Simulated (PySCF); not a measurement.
Species: `C1=CC(/[SiH2]/C1=C\F)=C\C#N`. The columns A, B, C and D hold Mulliken, IAO, Hirshfeld and ESP-fitted charges (e) of one PBE0/pcSseg-1 density (PySCF), in a shuffled order. Coordinates in Å (GFN2-xTB); the density's dipole moment is (-3.90, 0.32, -0.83) D.

| atom | x | y | z | A | B | C | D |
| --- | --- | --- | --- | --- | --- | --- | --- |
| N1 | 4.253 | -0.349 | 0.933 | -0.247 | -0.222 | -0.507 | -0.251 |
| C2 | 3.377 | -0.160 | 0.214 | +0.136 | +0.074 | +0.552 | +0.084 |
| C3 | 2.311 | 0.070 | -0.668 | -0.205 | -0.042 | -0.559 | -0.036 |
| C4 | 1.016 | 0.030 | -0.291 | -0.217 | -0.066 | +0.087 | -0.416 |
| C5 | 0.586 | -0.251 | 1.058 | -0.157 | -0.047 | -0.156 | -0.057 |
| C6 | -0.741 | -0.258 | 1.285 | -0.112 | -0.026 | -0.236 | -0.002 |
| C7 | -1.600 | 0.019 | 0.155 | -0.323 | -0.122 | -0.129 | -0.544 |
| C8 | -2.925 | 0.043 | 0.247 | +0.169 | +0.056 | +0.011 | +0.353 |
| F9 | -3.698 | 0.304 | -0.821 | -0.261 | -0.078 | -0.139 | -0.273 |
| Si10 | -0.518 | 0.320 | -1.371 | +0.755 | +0.351 | +0.460 | +0.807 |
| H11 | 2.589 | 0.286 | -1.690 | +0.175 | +0.064 | +0.245 | +0.132 |
| H12 | 1.315 | -0.445 | 1.831 | +0.169 | +0.054 | +0.172 | +0.115 |
| H13 | -1.169 | -0.457 | 2.256 | +0.161 | +0.060 | +0.184 | +0.092 |
| H14 | -3.518 | -0.132 | 1.136 | +0.158 | +0.065 | +0.169 | +0.102 |
| H15 | -0.603 | 1.688 | -1.879 | -0.100 | -0.061 | -0.076 | -0.054 |
| H16 | -0.683 | -0.699 | -2.407 | -0.100 | -0.061 | -0.076 | -0.054 |

Problem. Which column most likely holds the ESP-fitted charges?

Solution. C. Σ q r misses the density's dipole by 0.01 D (C), 0.46 D (B), 0.83 D (A), 1.47 D (D). Charges fitted to the outside potential are the only set here that is tied to the molecule's multipoles.

Problem. And the Hirshfeld charges?

Solution. B. The mean sizes are 0.091 e (B), 0.211 e (D), 0.215 e (A), 0.235 e (C), and Hirshfeld charges are commonly the smallest of these schemes.

As computed, A = IAO, B = Hirshfeld, C = ESP-fitted, D = Mulliken. Hydrogens on carbon: IAO +0.16 to +0.18, Hirshfeld +0.05 to +0.07, ESP-fitted +0.17 to +0.24, Mulliken +0.09 to +0.13 e.

The IAO scheme projects the occupied orbitals on a minimal set of polarised atomic orbitals and counts the electrons in each atom's part of it. The Mulliken scheme counts on each atom the diagonal of the density matrix times the overlap matrix over that atom's basis functions.

Isolated species at its GFN2-xTB geometry, gas phase.

Timing: the PBE0/pcSseg-1 NMR shielding run behind this (16 atoms in its input) took 94 s on one thread of Arm Neoverse N1, with a peak memory of 0.92 GiB. The host was shared, so the time is rough.
